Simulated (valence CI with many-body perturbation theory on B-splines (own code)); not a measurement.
**Rg62+: key properties**

Method: valence CI with perturbative core correlation (CI+MBPT): three valence electrons over a frozen Dirac-Fock core [Kr] 4d10, a basis of 7 s, 7 p, 7 d, 7 f, 4 g, 2 h functions for each j, with the one-electron correlation potential Σ1 (screened to all orders), the two-electron term Σ2, the three-electron term Σ3, Breit, model QED; selected single and double excitations, second order for the rest, scaled by the run's own slope (own B-spline code, finite nucleus).

The last digits are not significant, and no measured levels were compared; by estimate large intervals hold to a few tenths of a per cent, small ones and those within an open d or f shell to about a per cent. The list stops below the first excitations out of the core. Only levels of the ground parity were solved; by the run's estimate the other parity begins above the list, which can be wrong where configurations are misplaced. The start configuration was taken from a lighter ion of the sequence.

Levels are named by their leading jj configuration (3d3/2^4 stands for four electrons in 3d with j = 3/2), which in mixed levels can hold well under half, so a name can repeat and another be missing.

Rates and lifetimes use the calculated energies. Strong lines usually hold to 10 to 20 %, long lifetimes can be off by a factor of two.

Task: What is the ground level?

Result: (4f5/2^3) J=9/2, composition 54 % 4f³ ⁴I° + 36 % 4f³ ²H° + 7 % 4f³ ²G°, g = 0.821.

Task: What is the ionisation energy?

Result: 4035.4 eV.

Task: Name the longest-lived excited levels whose lifetime is computed, and their main decay.

Result: (4f5/2^3) J=5/2 at 134900 cm⁻¹ lives 24.6 ms, mostly by M1 to (4f5/2^3) J=3/2. The lifetime of (4f5/2^3) J=3/2 is too uncertain to give, and may be longer.

Task: How well does LS coupling describe the low levels?

Result: Among the lowest 20 levels the leading LS term, summed over configurations, holds 51 % on average. For single configurations the figures are 51 % in LS and 98 % in jj coupling. Terms mix most in the J = 3/2 level at 400970 cm⁻¹, where the leading one holds 34 %.

Cost: the calculation behind this took 42 s on one thread of Intel Xeon at 2.3 GHz. The host was shared with other jobs.
